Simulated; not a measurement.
Species: Fm60+. Configuration: [Kr] 4d4 (the NIST ground configuration). Calculated with a radial shooting solver on a logarithmic mesh with Libxc functionals: scalar-relativistic Kohn-Sham, exchange-only LDA, spin-polarised, spherical densities, point nucleus; open shells are filled with parallel spins first (spin-orbit coupling, left out, can overturn this in heavy ions). Some entries of the table are withheld. Estimate them.

| orbital | occ. | eigenvalue (eV) | r(max) (bohr) |
|---|---|---|---|
| 1s up | 1 | -146345.5 | 0.006894 |
| 1s down | 1 | -146345.2 | 0.006893 |
| 2s up | 1 | -31060.47 | 0.04216 |
| 2s down | 1 | -31053.74 | 0.04216 |
| 2p up | 3 | -25590.05 | 0.03708 |
| 2p down | 3 | -25583.93 | 0.03707 |
| 3s up | 1 | -10492.02 | 0.1196 |
| 3s down | 1 | -10487.22 | 0.1196 |
| 3p up | 3 | -8990.277 | 0.1244 |
| 3p down | 3 | -8985.046 | 0.1244 |
| 3d up | 5 | -7899.172 | 0.1018 |
| 3d down | 5 | -7892.622 | 0.1018 |
| 4s up | 1 | -4884.615 | 0.2549 |
| 4s down | 1 | -4867.946 | 0.2548 |
| 4p up | 3 | -4338.459 | 0.2720 |
| 4p down | 3 | -4322.023 | 0.2719 |
| 4d up | 4 | -3905.441 | 0.2673 |
| 4d down | 0 | -3888.908 | 0.2673 |
| 5s up | 0 | (1) | 0.4559 |
| 5s down | 0 | (2) | 0.4565 |
| 5p up | 0 | -2552.520 | (3) |
| 5p down | 0 | -2544.287 | (4) |

Answer. 
(1) 5s up eigenvalue (eV): -2801.390
(2) 5s down eigenvalue (eV): -2792.234
(3) 5p up r(max) (bohr): 0.4864
(4) 5p down r(max) (bohr): 0.4872

Run time: the calculation behind this took 0.23 s (wall time) on one thread (processor not recorded).
